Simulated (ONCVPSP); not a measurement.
**Pseudopotential generation for radium: ONCV, PBEsol, scalar-relativistic.**

The input file (ONCVPSP 4.0.1):

```
# ATOM AND REFERENCE CONFIGURATION
# atsym  z   nc   nv     iexc    psfile
  Ra 88.00   13    2  -116133      upf
#
#   n    l    f
    1    0    2.00
    2    0    2.00
    2    1    6.00
    3    0    2.00
    3    1    6.00
    3    2   10.00
    4    0    2.00
    4    1    6.00
    4    2   10.00
    4    3   14.00
    5    0    2.00
    5    1    6.00
    5    2   10.00
    6    0    2.00
    6    1    6.00
#
# PSEUDOPOTENTIAL AND OPTIMIZATION
# lmax
    2
#
#   l,   rc,      ep,       ncon, nbas, qcut
    0    2.75    0.00    4    7    3.30
    1    2.65    0.00    4    7    4.70
    2    2.75    0.07    4    8    3.50
#
# LOCAL POTENTIAL
# lloc, lpopt,  rc(5),   dvloc0
    4    4    2.45    0.00
#
# VANDERBILT-KLEINMAN-BYLANDER PROJECTORs
# l, nproj, debl
    0    2    0.50
    1    2    3.00
    2    3    1.70
#
# MODEL CORE CHARGE
# icmod, fcfact, rcfact
    0    0.00    0.00
#
# LOG DERIVATIVE ANALYSIS
# epsh1, epsh2, depsh
   -3.00    5.00    0.02
#
# OUTPUT GRID
# rlmax, drl
    6.00    0.01
#
# TEST CONFIGURATIONS
# ncnf
    4
# nvcnf
#   n    l    f
    3
    6    0    2.00
    6    1    6.00
    7    0    2.00
#
    3
    6    0    2.00
    6    1    6.00
    7    0    1.00
#
    3
    6    0    2.00
    6    1    6.00
    7    0    1.50
#
    4
    6    0    2.00
    6    1    6.00
    6    2    0.50
    7    0    1.50
#
```

Command:

```bash
oncvpsp.x < Ra.dat > Ra.out
```

The program printed (shortened: citation, most of the input echo, consistency checks and plot data are left out):

```
ONCVPSP  (Optimized Norm-Conservinng Vanderbilt PSeudopotential)
scalar-relativistic version 4.0.1

#   n    l    f        energy (Ha)
    1    0    2.00    -3.8300974E+03
    2    0    2.00    -7.0426554E+02
    2    1    6.00    -5.9325244E+02
    3    0    2.00    -1.7503378E+02
    3    1    6.00    -1.4386456E+02
    3    2   10.00    -1.1502560E+02
    4    0    2.00    -4.3274149E+01
    4    1    6.00    -3.3080237E+01
    4    2   10.00    -2.2217441E+01
    4    3   14.00    -1.0473716E+01
    5    0    2.00    -9.3666485E+00
    5    1    6.00    -6.3205400E+00
    5    2   10.00    -2.9982613E+00
    6    0    2.00    -1.7392451E+00
    6    1    6.00    -1.0547144E+00

Reference configufation results
  iterations    21
  all-electron total energy (Ha)   -2.49674336D+04

Begin loop to  construct optimized pseudo wave functions
and semi-local pseudopoentials for all angular momenta

WARNING wellstate: moderately localized bound state found for n= 7 l=  0
WARNING scattering state with energy  0.05000000
WARNING will be used for the first projector

   Wellstate for l =  0  n =  8
     eigenvalue =   0.0500
     asymptotic potential =   0.5500
     half-point radius =  6.5029

Calculating optimized projector #   1

 for l=   0

    Fraction of norm inside rc  0.964349
    Optimizing pswf for qcut=   3.30 a_B^-1,  ecut=   5.46 Ha
    Residual kinetic energy error=  3.50D-04 Ha

    Energy error per electron        Cutoff
         Ha          eV             Ha
         0.01000     0.27211        1.76
         0.00100     0.02721        4.66
         0.00010     0.00272       12.93
         0.00001     0.00027       17.24

Calculating optimized projector #   2

 for l=   0

    Fraction of norm inside rc  0.127797
    Optimizing pswf for qcut=   3.30 a_B^-1,  ecut=   5.46 Ha
    Residual kinetic energy error=  1.47D-03 Ha

    Energy error per electron        Cutoff
         Ha          eV             Ha
         0.01000     0.27211        2.53
         0.00100     0.02721        5.91
         0.00010     0.00272       18.69
         0.00001     0.00027       22.86

   Wellstate for l =  1  n =  9
     eigenvalue =   1.9453
     asymptotic potential =   2.4453
     half-point radius =  4.7640

Calculating optimized projector #   1

 for l=   1

    Fraction of norm inside rc  0.820051
    Optimizing pswf for qcut=   4.69 a_B^-1,  ecut=  11.02 Ha
    Residual kinetic energy error=  8.73D-06 Ha

    Energy error per electron        Cutoff
         Ha          eV             Ha
         0.01000     0.27211        3.07
         0.00100     0.02721        7.51
         0.00010     0.00272        9.29
         0.00001     0.00027       11.73

Calculating optimized projector #   2

 for l=   1

    Fraction of norm inside rc  0.128519
    Optimizing pswf for qcut=   4.69 a_B^-1,  ecut=  11.02 Ha
    Residual kinetic energy error=  2.98D-04 Ha

    Energy error per electron        Cutoff
         Ha          eV             Ha
         0.01000     0.27211        6.92
         0.00100     0.02721        9.59
         0.00010     0.00272       16.95
         0.00001     0.00027       28.33

WARNING wellstate: moderately localized bound state found for n= 6 l=  2
WARNING scattering state with energy  0.05000000
WARNING will be used for the first projector

   Wellstate for l =  2  n =  7
     eigenvalue =   0.0500
     asymptotic potential =   0.5500
     half-point radius =  6.1788

   Wellstate for l =  2  n =  9
     eigenvalue =   1.7500
     asymptotic potential =   2.2500
     half-point radius =  5.6407

   Wellstate for l =  2  n = 10
     eigenvalue =   3.4500
     asymptotic potential =   3.9500
     half-point radius =  5.1612

Calculating optimized projector #   1

 for l=   2

    Fraction of norm inside rc  0.197398
    Optimizing pswf for qcut=   3.50 a_B^-1,  ecut=   6.13 Ha
    Residual kinetic energy error=  9.16D-05 Ha

    Energy error per electron        Cutoff
         Ha          eV             Ha
         0.01000     0.27211        2.65
         0.00100     0.02721        3.64
         0.00010     0.00272        5.77
         0.00001     0.00027       26.96

Calculating optimized projector #   2

 for l=   2

    Fraction of norm inside rc  0.105729
    Optimizing pswf for qcut=   3.50 a_B^-1,  ecut=   6.13 Ha
    Residual kinetic energy error=  7.40D-04 Ha

    Energy error per electron        Cutoff
         Ha          eV             Ha
         0.01000     0.27211        4.03
         0.00100     0.02721        5.72
         0.00010     0.00272       14.36
         0.00001     0.00027       34.62

Calculating optimized projector #   3

 for l=   2

    Fraction of norm inside rc  0.113464
    Optimizing pswf for qcut=   3.50 a_B^-1,  ecut=   6.13 Ha
    Residual kinetic energy error=  9.05D-03 Ha

    Energy error per electron        Cutoff
         Ha          eV             Ha
         0.01000     0.27211        6.08
         0.00100     0.02721        9.50
         0.00010     0.00272       25.26
         0.00001     0.00027       49.69

Construct Vanderbilt / Kleinmman-Bylander projectors

B matrix Hermiticity error, ll=   0
   1   2   -1.4853E-04

  Orthonormal projector coefficients  6.9949E+01  8.7630E-01

B matrix Hermiticity error, ll=   1
   1   2    2.0911E-04

  Orthonormal projector coefficients  2.5551E+00  3.4244E-01

B matrix Hermiticity error, ll=   2
   1   2   -7.0115E-05
   1   3    1.0742E-04
   2   3    8.6848E-05

  Orthonormal projector coefficients  2.1559E+00  9.0719E-01  2.9717E-01

Pseudoatom total energy  -23.731632

Diagnostic tests using Vanderbilt-Kleinman-Bylander pseudopotentials
  1 or more projectors used as specified by nproj input data

   l    rcore       rmatch      e in        delta e   norm test  slope test

   0   2.7635487   2.8474561  -1.7392451   0.0000014   0.9997948   0.9997899
   0   2.7635487   2.8474561   0.0500000   0.0000084   1.0004685   1.0004685

   1   2.6502159   2.7306822  -1.0547144  -0.0000009   1.0000341   1.0000407
   1   2.6502159   2.7306822   1.9452856   0.0000288   1.0002695   1.0002695

   2   2.7635487   2.8474561   0.0500000   0.0000011   1.0001096   1.0001096
   2   2.7635487   2.8474561   1.7500000   0.0000305   1.0002107   1.0002107
   2   2.7635487   2.8474561   3.4500000   0.0000339   1.0002932   1.0002932

 Testing for bound ghosts
   n   l    E NL Schr. Eq   E Basis Diag.   E Cutoff

   1   0       -1.739244       -1.739242     25.01

   2   1       -1.054715       -1.054713     31.79

   3   2       -0.427025       -0.426083     58.63

 Testing for highly-localized positive-energy ghosts
       l    <radius>/rc     E Basis Diag.   E Cutoff

       0        0.873447        5.832825     25.01  WARNING - GHOST(+)

       0        0.512712       75.177313     25.01  WARNING - GHOST(+)

Test configuration 0

   n   l     f        eae           eps        diff
   1   0  2.0000-3830.09736643
   2   0  2.0000 -704.26553919
   2   1  6.0000 -593.25244253
   3   0  2.0000 -175.03377778
   3   1  6.0000 -143.86456071
   3   2 10.0000 -115.02560219
   4   0  2.0000  -43.27414921
   4   1  6.0000  -33.08023747
   4   2 10.0000  -22.21744063
   4   3 14.0000  -10.47371640
   5   0  2.0000   -9.36664845
   5   1  6.0000   -6.32053996
   5   2 10.0000   -2.99826134
   6   0  2.0000   -1.73924510   -1.73924370    1.40D-06
   6   1  6.0000   -1.05471438   -1.05471532   -9.40D-07

    Total energies and differences
      AE_ref= -2.49674336D+04  AE_tst= -2.49674336D+04  dif=  0.00D+00
      PS_ref= -2.37316323D+01  PS_tst= -2.37316323D+01  dif= -5.68D-14
      PSP excitation error=  5.68D-14

Test configuration 1

   n   l     f        eae           eps        diff
   1   0  2.0000-3829.63832766
   2   0  2.0000 -703.80693173
   2   1  6.0000 -592.79386708
   3   0  2.0000 -174.57527647
   3   1  6.0000 -143.40607156
   3   2 10.0000 -114.56710273
   4   0  2.0000  -42.81590364
   4   1  6.0000  -32.62204833
   4   2 10.0000  -21.75929865
   4   3 14.0000  -10.01559593
   5   0  2.0000   -8.90946811
   5   1  6.0000   -5.86377610
   5   2 10.0000   -2.54239624
   6   0  2.0000   -1.28728637   -1.28575199    1.53D-03
   6   1  6.0000   -0.61018337   -0.61076311   -5.80D-04
   7   0  2.0000   -0.12153654   -0.12089630    6.40D-04

    Total energies and differences
      AE_ref= -2.49674336D+04  AE_tst= -2.49680049D+04  dif= -5.71D-01
      PS_ref= -2.37316323D+01  PS_tst= -2.43008054D+01  dif= -5.69D-01
      PSP excitation error= -2.17D-03

Test configuration 2

   n   l     f        eae           eps        diff
   1   0  2.0000-3829.85007194
   2   0  2.0000 -704.01852902
   2   1  6.0000 -593.00545359
   3   0  2.0000 -174.78683869
   3   1  6.0000 -143.61762968
   3   2 10.0000 -114.77866416
   4   0  2.0000  -43.02738017
   4   1  6.0000  -32.83350581
   4   2 10.0000  -21.97074013
   4   3 14.0000  -10.22703008
   5   0  2.0000   -9.12058359
   5   1  6.0000   -6.07474927
   5   2 10.0000   -2.75305833
   6   0  2.0000   -1.49670814   -1.49534167    1.37D-03
   6   1  6.0000   -0.81724467   -0.81725594   -1.13D-05
   7   0  1.0000   -0.28346222   -0.28227114    1.19D-03

    Total energies and differences
      AE_ref= -2.49674336D+04  AE_tst= -2.49678038D+04  dif= -3.70D-01
      PS_ref= -2.37316323D+01  PS_tst= -2.41006264D+01  dif= -3.69D-01
      PSP excitation error= -1.27D-03

Test configuration 3

   n   l     f        eae           eps        diff
   1   0  2.0000-3829.73922601
   2   0  2.0000 -703.90777366
   2   1  6.0000 -592.89470460
   3   0  2.0000 -174.67610591
   3   1  6.0000 -143.50689939
   3   2 10.0000 -114.66793179
   4   0  2.0000  -42.91670050
   4   1  6.0000  -32.72283783
   4   2 10.0000  -21.86008196
   4   3 14.0000  -10.11637645
   5   0  2.0000   -9.01012566
   5   1  6.0000   -5.96437824
   5   2 10.0000   -2.64287662
   6   0  2.0000   -1.38729370   -1.38571865    1.58D-03
   6   1  6.0000   -0.70926930   -0.70951649   -2.47D-04
   7   0  1.5000   -0.20042226   -0.19948310    9.39D-04

    Total energies and differences
      AE_ref= -2.49674336D+04  AE_tst= -2.49679246D+04  dif= -4.91D-01
      PS_ref= -2.37316323D+01  PS_tst= -2.42209265D+01  dif= -4.89D-01
      PSP excitation error= -1.79D-03

Test configuration 4

psatom: WARNING lschvkbb convergence error n,l,iter=   3   2  51
ea(ii),et,emin,emax -6.201007E-02 -5.580906E-02 -5.580906E-02 -5.580906E-02
run_config: WARNING for fully non-local PS atom, stg. 2
 WARNING no output for configuration 5
```

The run took about 4.1 s on one core of a shared server CPU.
